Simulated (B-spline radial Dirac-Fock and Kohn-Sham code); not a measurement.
**Scattering functions of Pa**

System: neutral protactinium, [Rn] 5f3 6d1 7s1 (an excited configuration).

These are calculated numbers from an atomic code on a B-spline grid; the model is Dirac-Fock densities. f₀ is the Fourier transform of the spherical electron density, S the Waller-Hartree incoherent function, and s = sin θ/λ.

| s (Å⁻¹) | f₀ | S |
| --- | --- | --- |
| 0 | 91.000 | 0.000 |
| 0.05 | 89.221 | 2.234 |
| 0.1 | 85.311 | 5.782 |
| 0.15 | 80.842 | 9.120 |
| 0.2 | 76.293 | 12.205 |
| 0.25 | 71.897 | 15.093 |
| 0.3 | 67.814 | 17.851 |
| 0.35 | 64.101 | 20.425 |
| 0.4 | 60.734 | 22.769 |
| 0.45 | 57.656 | 24.912 |
| 0.5 | 54.814 | 26.920 |
| 0.6 | 49.697 | 30.711 |
| 0.7 | 45.221 | 34.268 |
| 0.8 | 41.322 | 37.574 |
| 0.9 | 37.929 | 40.613 |
| 1 | 34.953 | 43.364 |
| 1.1 | 32.302 | 45.815 |
| 1.2 | 29.907 | 47.986 |
| 1.4 | 25.724 | 51.701 |
| 1.6 | 22.266 | 54.909 |
| 1.8 | 19.515 | 57.821 |
| 2 | 17.417 | 60.510 |
| 2.5 | 14.174 | 66.366 |
| 3 | 12.137 | 70.901 |
| 3.5 | 10.309 | 74.223 |
| 4 | 8.629 | 76.704 |
| 5 | 6.241 | 80.257 |
| 6 | 5.056 | 82.727 |

f₀ starts at the number of electrons, 91, and has fallen to half at s ≈ 0.69 Å⁻¹. The sum of ⟨r²⟩ over the electrons is 107.0 bohr². It fixes the forward electron scattering factor, f_e(0) = (a₀/3)Σ⟨r²⟩ = 18.874 Å.
